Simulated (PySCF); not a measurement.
Isomers of C3H12GeSi, from PBE0-D3(BJ)/def2-SVP geometry optimisation, gas phase in PySCF. One conformer each, no zero-point energy, no frequencies.

Problem. Which is lower in electronic energy at this level?
A. `[CH3:1][CH2:2][GeH2:3][CH2:4][SiH3:5]` with C1–C2–Ge3–C4 -56°, C2–Ge3–C4–Si5 -58°: A = 2990, B = 1515, C = 1159 MHz, dipole 0.74 D
B. `C[Si](C)(C)[GeH3]` (Si(GeH3)Me3): A = 3009, B = 1291, C = 1290 MHz, dipole 1.46 D

Solution. B. That is Si(GeH3)Me3 (`C[Si](C)(C)[GeH3]`), 21.5 kcal/mol below the other.

```tsv
SMILES	mapped SMILES	E (Eh)	relative (kcal/mol)	relative (kJ/mol)	dipole (D)
C[Si](C)(C)[GeH3]	–	-2487.10601	0.0	0.0	1.46
C[CH2][GeH2][CH2][SiH3]	[CH3:1][CH2:2][GeH2:3][CH2:4][SiH3:5]	-2487.07180	21.5	89.8	0.74
```

Time and hardware: of two timed runs behind this (PBE0-D3(BJ)/def2-SVP geometry optimisation), the shorter took 46 s of wall time and the longer 2.7 min, on one thread of Intel Xeon at 2.5 GHz (where recorded). Some shared hosts.
